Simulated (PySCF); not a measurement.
# LiAt⁺: frontier orbitals

PBE at R = 2.840 Å; Li cc-pVDZ, At cc-pVDZ-PP with ECP60; scalar-relativistic core potentials (PySCF 2.14). State: ²Π (doublet), unpaired electrons π ↑. Only the outer orbitals are listed, counted within each symmetry, core potentials removing the inner ones.

| spin | orbital | occ. | ε (eV) | on Li (%) | main shells (%) |
| --- | --- | --- | --- | --- | --- |
| α | 5σ | 1 | -24.77 | 1 | 99 At s |
| α | 3π | 1 | -12.66 | 1 | 99 At p |
| α | 6σ | 1 | -12.36 | 15 | 85 At p |
| α | 3π | 1 | -11.59 | 2 | 98 At p |
| α | 7σ | 0 | -6.25 | 97 | 97 Li s |
| α | 4π | 0 | -5.02 | 97 | 95 Li p |
| α | 4π | 0 | -4.89 | 97 | 96 Li p |
| β | 5σ | 1 | -24.16 | 2 | 98 At s |
| β | 6σ | 1 | -12.06 | 16 | 83 At p |
| β | 3π | 1 | -11.27 | 2 | 98 At p |
| β | 3π | 0 | -11.35 | 2 | 98 At p |
| β | 7σ | 0 | -6.20 | 96 | 96 Li s |
| β | 4π | 0 | -4.90 | 97 | 96 Li p |

Question: Which are the highest filled and the lowest empty level, where do they sit, and how wide is the gap?

Answer: Highest filled β 3π at -11.27 eV (in %: 98 At p); lowest empty β 3π at -11.35 eV (in %: 98 At p); the gap at PBE is -0.08 eV. Both belong to one degenerate shell, split only by its one-sided filling, so this is no excitation gap.

```
bond order (Mayer)                                                                                                 : 0.67
⟨S²⟩                                                                                                               : 0.751
charge on Li (Mulliken, basis-dependent)                                                                           : 0.61
charge on Li (Löwdin, basis-dependent)                                                                             : 0.54
dipole moment (positive dipole points towards At; it is taken about the centre of mass and depends on that origin) : -9.76 D
```

Spin–orbit coupling is left out, which matters for elements this heavy, above all for dissociation energies. Counting both spins, an empty level lies below a filled one in this solution, because spin and occupation are held. The state is the lowest determinant that a PBE0 search found; another state may lie lower at other levels.
